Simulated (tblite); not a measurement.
Compound: C3H10AsBO2.
Geometry (GFN2-xTB, Å), atoms numbered from 1 in this order:
```xyz
17
C3H10AsBO2 angstrom
C     -1.1108    2.2086    0.7542
O     -0.0266    1.3834    0.3827
B     -0.1230    0.0420    0.2066
C      1.2455   -0.6340   -0.2332
As     2.5874    0.8204   -0.3376
O     -1.3188   -0.5653    0.4186
C     -1.5449   -1.9403    0.2499
H     -0.8032    2.8171    1.6061
H     -1.9799    1.6069    1.0206
H     -1.3596    2.8641   -0.0831
H      1.1589   -1.1045   -1.2172
H      1.5774   -1.4124    0.4575
H      3.7880   -0.1173   -0.3522
H      2.7582    0.9461    1.1469
H     -1.8962   -2.1350   -0.7675
H     -2.3191   -2.2416    0.9577
H     -0.6404   -2.5263    0.4297
```

Method: GFN2-xTB as coded in tblite; computed harmonic values from a numerical Hessian at the method's own geometry, unscaled. The method is semi-empirical: single wavenumbers can be off by several per cent or more. Modes of hydrogen on arsenic can be 10 to 20 % off. One conformer, not necessarily the lowest. The optimisation stopped once no atom felt more than 0.01 eV/Å.

Lowest wavenumbers of the output (negative numbers stand for imaginary wavenumbers):
```
mode    cm-1
  1     -40.1
  2     -32.6
  3      54.5
  4     117.5
  5     149.1
  6     159.7
  7     187.9
  8     217.6
  9     234.0
 10     390.9
```

Is this structure a minimum?

Not by this Hessian. 2 modes are imaginary beyond 20i (40i and 33i cm⁻¹), so at this level the point lies at or near a saddle of order 2. The curvature is small, so loose convergence or finite differences may be the whole cause.

Which atoms move in the imaginary modes?

40i: H10 (methyl hydrogen) 33 %, H9 (methyl hydrogen) 31 %, H8 (methyl hydrogen) 30 %; 33i: H15 (methyl hydrogen) 36 %, H16 (methyl hydrogen) 28 %, H17 (methyl hydrogen) 28 %. These are shares of the mass-weighted motion.

What is the remedy?

Step along such a mode in both directions, optimise again with tighter thresholds and repeat the frequencies. The zero-point energy of this point (79.9 kcal/mol) counts the 43 real modes alone, and thermal corrections from it aren't those of a minimum.

Time and hardware: the GFN2-xTB harmonic vibrations run behind this (17 atoms in its input) took 0.84 s on one thread of Arm Neoverse N1, with a peak memory of 0.18 GiB. The host was shared, so the time is rough.
